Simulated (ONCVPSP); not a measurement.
# Pseudopotential generation for terbium (Tb): ONCV, BLYP, scalar-relativistic.

ONCVPSP 4.0.1 was run on this input:

```
# ATOM AND REFERENCE CONFIGURATION
# atsym  z   nc   nv     iexc    psfile
  Tb 65.00    9    4  -106131      upf
#
#   n    l    f
    1    0    2.00
    2    0    2.00
    2    1    6.00
    3    0    2.00
    3    1    6.00
    3    2   10.00
    4    0    2.00
    4    1    6.00
    4    2   10.00
    4    3    9.00
    5    0    2.00
    5    1    6.00
    6    0    2.00
#
# PSEUDOPOTENTIAL AND OPTIMIZATION
# lmax
    3
#
#   l,   rc,      ep,       ncon, nbas, qcut
    0    2.05    0.00    5    9    5.90
    1    2.15    0.00    3    7    7.30
    2    2.20    0.07    5    9    4.00
    3    1.25    0.00    3    8   12.40
#
# LOCAL POTENTIAL
# lloc, lpopt,  rc(5),   dvloc0
    4    4    1.00    0.00
#
# VANDERBILT-KLEINMAN-BYLANDER PROJECTORs
# l, nproj, debl
    0    2    3.70
    1    2    0.80
    2    1    2.10
    3    3    0.50
#
# MODEL CORE CHARGE
# icmod, fcfact, rcfact
    3    4.00    1.30
#
# LOG DERIVATIVE ANALYSIS
# epsh1, epsh2, depsh
   -3.00    5.00    0.02
#
# OUTPUT GRID
# rlmax, drl
    6.00    0.01
#
# TEST CONFIGURATIONS
# ncnf
    4
# nvcnf
#   n    l    f
    4
    4    3    9.00
    5    0    2.00
    5    1    6.00
    6    0    1.00
#
    4
    4    3    9.00
    5    0    2.00
    5    1    6.00
    6    0    0.00
#
    4
    4    3    8.00
    5    0    2.00
    5    1    6.00
    6    0    0.00
#
    5
    4    3    9.00
    5    0    2.00
    5    1    6.00
    6    0    1.00
    6    1    1.00
#
```

Command:

```bash
oncvpsp.x < Tb.dat > Tb.out
```

Output (shortened: citation, most of the input echo, consistency checks and plot data are left out):

```
ONCVPSP  (Optimized Norm-Conservinng Vanderbilt PSeudopotential)
scalar-relativistic version 4.0.1

LXC   Exchange
LXC     Becke 88 (GGA)
LXC   Correlation
LXC     Lee, Yang & Parr (GGA)
LXC     [1] C. Lee, W. Yang, and R. G. Parr,  Phys. Rev. B 37, 785 (1988)

sratom123: lschfb convergence ERROR n,l,iter=   4   3   4
```

The run stopped because the all-electron bound-state solver failed for one shell.

The run took about 0.05 s on one core of a shared server CPU.
